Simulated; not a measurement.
The numbers below are computed, except where a source is named.
No2+, 100 electrons, occupied as [Rn] 5f14. Code: a radial shooting solver on a logarithmic mesh with Libxc functionals. Model: scalar-relativistic Kohn-Sham, exchange-only PBE, spin-polarised, spherical densities, point nucleus.

Normalised radial functions P(r) = r R(r), r in bohr:

r	6p
0.001489	0.0061
0.002387	0.0126
0.003827	0.0254
0.006135	0.0497
0.009835	0.0905
0.01577	0.1445
0.02528	0.1769
0.04053	0.1031
0.06497	-0.1199
0.1042	-0.2290
0.167	0.1342
0.2677	0.2729
0.4292	-0.3869
0.6881	-0.1429
1.103	0.8223
1.769	0.7815
2.858	0.2452
4.582	0.0237
7.346	0.0004

6p: eigenvalue -39.547 eV, 4 radial nodes at r = 0.0517, 0.147, 0.332, 0.735 bohr, <r> = 1.56 bohr, 90 % of the charge inside 2.27 bohr.

The calculation behind this took 0.44 s (wall time) on one thread (processor not recorded).
